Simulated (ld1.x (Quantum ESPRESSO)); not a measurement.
## PBE PAW dataset for osmium, fully relativistic all-electron reference.

The input file (ld1.x (Quantum ESPRESSO) 7.5):

```
&input
   title='Os', zed=76., rel=2, dft='PBE', iswitch=3,
   config='[Xe] 4f14 5d6 6s1.5 6p0', rel_dist='average',
   nld=5, rlderiv=3.10, eminld=-3.0, emaxld=5.0, deld=0.02
 /
 &inputp
   pseudotype=3, lpaw=.true., tm=.true., lloc=-1, rcloc=2.80,
   nlcc=.true., new_core_ps=.true., rcore=1.30,
   which_augfun='PSQ', rmatch_augfun_nc=.true.,
   file_pseudopw='Os.UPF', file_wfcaegen='ae.wfc', file_wfcncgen='nc.wfc', file_beta='beta', file_chi='chi', file_wfcusgen='us.wfc'
 /
6
6S  1  0   1.50   0.00  2.00  2.65  0.0
6S  1  0   0.00   0.45  2.00  2.65  0.0
6P  2  1   0.00   0.00  2.60  2.85  0.0
6P  2  1   0.00   1.75  2.60  2.85  0.0
5D  3  2   6.00   0.00  1.35  1.85  0.0
5D  3  2   0.00  -0.40  1.35  1.85  0.0
 &test
   configts(1)='5d6 6s1.5 6p0'
 /
```

Command:

```bash
ld1.x < Os.in > Os.out
```

The program printed (shortened: banner, matrices, multipoles, cross overlaps and the repeated all-electron block are left out):

```
[... start of the log left out ...]
     Wfc 6S LC norm =  0.99993975 SC norm =  0.00005842 missing  0.00000183
     Speed at rcutus      0.499 a.u.,  v/c =  0.003639,  (v/c)^2 =  0.00001324

     Wfc 6P LC norm =  0.99996694 SC norm =  0.00003289 missing  0.00000016
     Speed at rcutus      0.486 a.u.,  v/c =  0.003544,  (v/c)^2 =  0.00001256

     Wfc 6P LC norm =  0.99997347 SC norm =  0.00002313 missing  0.00000341
     Speed at rcutus      0.453 a.u.,  v/c =  0.003305,  (v/c)^2 =  0.00001092

     Wfc 5D LC norm =  0.99983023 SC norm =  0.00016973 missing  0.00000004
     Speed at rcutus      0.964 a.u.,  v/c =  0.007036,  (v/c)^2 =  0.00004950

     Wfc 5D LC norm =  0.99984311 SC norm =  0.00015583 missing  0.00000106
     Speed at rcutus      0.993 a.u.,  v/c =  0.007247,  (v/c)^2 =  0.00005252
      Wfc-us  6S rcutus= 2.636  Estimated cut-off energy=     6.59 Ry
      Wfc-us  6S rcutus= 2.636  Estimated cut-off energy=     8.87 Ry
      Wfc-us  6P rcutus= 2.841  Estimated cut-off energy=     9.12 Ry
      Wfc-us  6P rcutus= 2.841  Estimated cut-off energy=     8.90 Ry
      Wfc-us  6P rcutus= 2.841  Estimated cut-off energy=    14.22 Ry
      Wfc-us  6P rcutus= 2.841  Estimated cut-off energy=    12.81 Ry
      Wfc-us  5D rcutus= 1.858  Estimated cut-off energy=    33.36 Ry
      Wfc-us  5D rcutus= 1.858  Estimated cut-off energy=    33.22 Ry
      Wfc-us  5D rcutus= 1.858  Estimated cut-off energy=    34.73 Ry
      Wfc-us  5D rcutus= 1.858  Estimated cut-off energy=    34.20 Ry

     Required augmentation: PSQ   radius:    2.850000

     Q pseudized with Bessel functions
     Expected ecutrho=     242.5506 due to l1=  2   l2=  2

 %%%%%%%%%%%%%%%%%%%%%%%%%%%%%%%%%%%%%%%%%%%%%%%%%%%%%%%%%%%%%%%%%%%%%%%%%%%%%%
     Error in routine new_paw_hamiltonian (1):
     negative rho
 %%%%%%%%%%%%%%%%%%%%%%%%%%%%%%%%%%%%%%%%%%%%%%%%%%%%%%%%%%%%%%%%%%%%%%%%%%%%%%

     stopping ...
```

The run stopped because the spherical valence density built from the smooth waves and the augmentation charge turned negative at some radius.

The run took about 0.24 s on one core of a shared server CPU.
